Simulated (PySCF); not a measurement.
Species: In(OMe2)H3, C2H9InO.
SMILES: `[H][In]([H])([H])<-[O](C)C`

Computed, not measured: PBE0-D3(BJ)/def2-SVP geometry optimisation, gas phase, def2 core potentials past Kr (PySCF 2.14.0).

Masses are those of the commonest isotopes; rigid-rotor values at the optimised geometry. 

Give the principal moments of inertia and the rotational constants in MHz.

Ia = 61.26, Ib = 287.90, Ic = 331.88 u·Å²; 505379 MHz·u·Å²/I gives A = 8250, B = 1755, C = 1523 MHz.

Classify the top.

A near-prolate asymmetric top; Ray's κ = -0.931.

What does the inertial defect say?

Not planar: Δ = Ic − Ia − Ib = -17.27 u·Å². For a rigid frame Δ = −2 Σ m c², so Σ m c² = 8.64 u·Å² lies off the ab plane: 7.74 from hydrogen and 0.89 from heavier atoms. The atom farthest from that plane is 1.75 Å away.

Give the other two planar moments, Paa and Pbb, and the rms extents of the mass along the axes.

Paa = Σ m a² = (Ib + Ic − Ia)/2 = 279.26 and Pbb = Σ m b² = (Ia + Ic − Ib)/2 = 52.62 u·Å². With the mass M = 163.97 u, the rms extents √(P/M) along a, b and c are 1.31, 0.57, 0.23 Å.

Give the coordinates in the principal-axis frame, origin at the centre of mass.

The sense of each axis is arbitrary; atoms in the order of the calculation.
```
atom  mass (u)   a (Å)   b (Å)   c (Å)
 In1   114.904  -0.799   0.000   0.007
  O2    15.995   1.571   0.000  -0.218
  C3    12.000   2.279  -1.182   0.073
  C4    12.000   2.279   1.182   0.073
  H5     1.008   1.648  -2.028  -0.230
  H6     1.008   2.500  -1.261   1.152
  H7     1.008   3.225  -1.212  -0.495
  H8     1.008   2.500   1.261   1.153
  H9     1.008   3.225   1.213  -0.494
 H10     1.008   1.649   2.029  -0.230
 H11     1.008  -1.011   1.520  -0.812
 H12     1.008  -0.807  -0.022   1.751
 H13     1.008  -1.010  -1.504  -0.842
```

Where do the levels up to J = 3 lie, in K?

Above 0(0,0), as E/k:
J = 1: 1(0,1) 0.157, 1(1,1) 0.469, 1(1,0) 0.480
J = 2: 2(0,2) 0.472, 2(1,2) 0.773, 2(1,1) 0.806, 2(2,1) 1.741, 2(2,0) 1.741
J = 3: 3(0,3) 0.942, 3(1,3) 1.228, 3(1,2) 1.295, 3(2,2) 2.213, 3(2,1) 2.215, 3(3,1) 3.800, 3(3,0) 3.800
Those of J = 1 are B + C, A + C and A + B.

Which types of transition are allowed, and where do some lines up to J = 5 fall?

The dipole components are |μa| = 3.97 D, |μb| = 0.00 D, |μc| = 0.31 D; the mirror of this Cs structure is the ac plane, so μb vanishes by symmetry (the 0.01 D computed is a residue) and there are no b-type lines. Intensities carry the squares of the components, which stand as 1.00 : 0.01 (a : c). Some lines, for components of 0.1 D or more:

| type | branch | J(Ka,Kc) | MHz | lower level (cm⁻¹) |
| --- | --- | --- | --- | --- |
| c | Q | 1(1,1) ← 1(0,1) | 6495 | 0.109 |
| a | R | 4(3,2) ← 3(3,1) | 13125 | 2.641 |
| a | R | 4(2,2) ← 3(2,1) | 13169 | 1.539 |
| c | R | 2(1,1) ← 1(0,1) | 13516 | 0.109 |
| a | R | 5(3,3) ← 4(3,2) | 16411 | 3.079 |
| a | R | 5(3,2) ← 4(3,1) | 16413 | 3.079 |
| c | R | 4(1,3) ← 3(0,3) | 20901 | 0.655 |
| c | Q | 5(3,3) ← 5(2,3) | 32896 | 2.529 |
| c | Q | 4(3,2) ← 4(2,2) | 32984 | 1.978 |
| c | Q | 3(3,1) ← 3(2,1) | 33028 | 1.539 |
| c | R | 5(2,3) ← 4(1,3) | 35272 | 1.352 |
| c | R | 5(4,1) ← 4(3,1) | 62670 | 3.079 |
| c | R | 5(4,2) ← 4(3,2) | 62670 | 3.079 |
| c | R | 5(5,0) ← 4(4,0) | 75891 | 4.622 |

Estimate the classical rotational partition function at 25 K, 100 K and 500 K.

Point group Cs, symmetry number σ = 1; q = (√π/σ)·√((kT/h)³/(ABC)), k/h = 20836.6 MHz/K: 4490 at 25 K, 35900 at 100 K, 401000 at 500 K.

No frequency check. No vibrational averaging or centrifugal distortion is included, and the geometry carries the error of its method. A rigid rotor knows nothing of internal rotation, which can split or shift real lines.

Run time: the PBE0-D3(BJ)/def2-SVP geometry optimisation behind this (13 atoms in its input) needed 51 s on one thread of AMD EPYC 7R13, with a peak memory of 0.47 GiB. The host was shared with other jobs.
